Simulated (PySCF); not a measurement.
Precursor series metal swap MX4 Cl. Gas-phase values, no solvent.

The HOMO from two functionals at the same geometries (TPSS-D3(BJ)/def2-SVP), both in PySCF: PBE-D3(BJ)/def2-TZVP and TPSSh-D3(BJ)/def2-TZVP. 

```
species                         PBE-D3(BJ)/def2-TZVP (eV)  TPSSh-D3(BJ)/def2-TZVP (eV)
------------------------------  -------------------------  ---------------------------
M = Zr ([Zr(Cl)4])                                  -8.34                        -9.01
M = Hf ([Hf(Cl)4])                                  -8.32                        -8.99
M = V, oxo ([V(=O)(Cl)3])                           -8.30                        -9.00
M = Ta, oxo ([Ta(=O)(Cl)3])                         -8.29                        -8.97
M = W, oxo ([W(=O)(Cl)4])                           -7.68                        -8.33
M = Cr, dioxo ([Cr(=O)2(Cl)2])                      -8.33                        -9.08
```

Over these rows, drawn at random from the members with no instability flagged (it was tested for open shells, ions and some series alone), PBE minus TPSSh-D3(BJ): mean +0.69 eV, from +0.66 eV to +0.75 eV.
